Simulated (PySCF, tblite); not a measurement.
Isomers of C5H9FO3Si, one GFN2-xTB conformer each. Single-point energies are computed at PBE0/pcSseg-1 (PySCF, gas phase, no added dispersion term), electronic only.

```csv
SMILES,GFN2-xTB relative energy (kcal/mol)
O=C[C@@H]1C[SiH2]CO[C@H](F)O1,40.6
C/C(=C/C(=O)O)O[SiH2]CF,0.7
O=C(O)/C=C(/CCF)[SiH2]O,0.4
CC(=O)[C@@H]1[C@H](O[SiH3])O[C@H]1F,0.0
```

Conformers: `[O:1]=[CH:2][C@@H:3]1[CH2:4][SiH2:5][CH2:6][O:7][C@H:8]([F:9])[O:10]1` with O1–C2–C3–C4 -90°, C2–C3–C4–Si5 -136°, C3–C4–Si5–C6 -52°, C4–Si5–C6–O7 34°, Si5–C6–O7–C8 49°; `[CH3:1]/[C:2](=[CH:3]/[C:4](=[O:5])[OH:6])[O:7][SiH2:8][CH2:9][F:10]` with C2–C3–C4–O5 -5°, C3–C4–O6–H 180°, C1–C2–O7–Si8 -84°, C2–O7–Si8–C9 -78°, O7–Si8–C9–F10 180°; `[O:1]=[C:2]([OH:3])/[CH:4]=[C:5](/[CH2:6][CH2:7][F:8])[SiH2:9][OH:10]` with O1–C2–O3–H 0°, O1–C2–C4–C5 -1°, C4–C5–C6–C7 -99°, C5–C6–C7–F8 -68°, C4–C5–Si9–O10 -60°; `[CH3:1][C:2](=[O:3])[C@@H:4]1[C@H:5]([O:6][SiH3:7])[O:8][C@H:9]1[F:10]` with C1–C2–C4–C5 -76°, C4–C5–O6–Si7 -95°.

Question: What does PBE0/pcSseg-1 give for the same structures?

Answer: 
| SMILES | PBE0/pcSseg-1 E (Eh) | PBE0/pcSseg-1 (kcal/mol) | GFN2-xTB (kcal/mol) | point group |
| --- | --- | --- | --- | --- |
| O=C(O)/C=C(/CCF)[SiH2]O | -810.25141 | 0.0 | 0.4 | C1 |
| C/C(=C/C(=O)O)O[SiH2]CF | -810.23312 | 11.5 | 0.7 | C1 |
| CC(=O)[C@@H]1[C@H](O[SiH3])O[C@H]1F | -810.20296 | 30.4 | 0.0 | C1 |
| O=C[C@@H]1C[SiH2]CO[C@H](F)O1 | -810.18274 | 43.1 | 40.6 | C1 |

GFN2-xTB puts CC(=O)[C@@H]1[C@H](O[SiH3])O[C@H]1F lowest instead; measured from each level's own lowest isomer, the values differ by up to 30.4 kcal/mol (CC(=O)[C@@H]1[C@H](O[SiH3])O[C@H]1F: 0.0 against 30.4). As drawn, the lowest has an O–H bond, a C(=O)–O unit and an Si–O bond, which the highest lacks.

Question: Which frontier levels, dipoles and rotational constants go with these structures?

Answer: 
| SMILES | HOMO (eV, PBE0/pcSseg-1) | LUMO (eV) | dipole (D) | A, B, C (MHz) |
| --- | --- | --- | --- | --- |
| O=C(O)/C=C(/CCF)[SiH2]O | -8.19 | -1.93 | 3.99 | 1524, 765.3, 569.5 |
| C/C(=C/C(=O)O)O[SiH2]CF | -7.52 | -1.13 | 3.11 | 1393, 753.3, 517.0 |
| CC(=O)[C@@H]1[C@H](O[SiH3])O[C@H]1F | -7.75 | -0.94 | 2.62 | 1324, 1080, 748.1 |
| O=C[C@@H]1C[SiH2]CO[C@H](F)O1 | -7.66 | -1.07 | 2.00 | 1708, 901.4, 692.9 |

Question: What happens when harmonic zero-point energies from GFN2-xTB frequencies are added?

Answer: 
| SMILES | ZPE (kcal/mol) | electronic (kcal/mol) | with ZPE (kcal/mol) |
| --- | --- | --- | --- |
| O=C(O)/C=C(/CCF)[SiH2]O | 84.2 | 0.0 | 0.0 |
| C/C(=C/C(=O)O)O[SiH2]CF | 83.1 | 11.5 | 10.4 |
| CC(=O)[C@@H]1[C@H](O[SiH3])O[C@H]1F | 82.8 | 30.4 | 29.1 |
| O=C[C@@H]1C[SiH2]CO[C@H](F)O1 | 84.5 | 43.1 | 43.4 |

The zero-point energies span 1.7 kcal/mol. The order is unchanged.

Wall times with 19 atoms in the input: PBE0/pcSseg-1 NMR shielding in PySCF (4 runs), 39 to 69 s each. They ran on one thread of Arm Neoverse V1 or Arm Neoverse V2. The times give a sense of scale. The hosts were shared with other jobs.
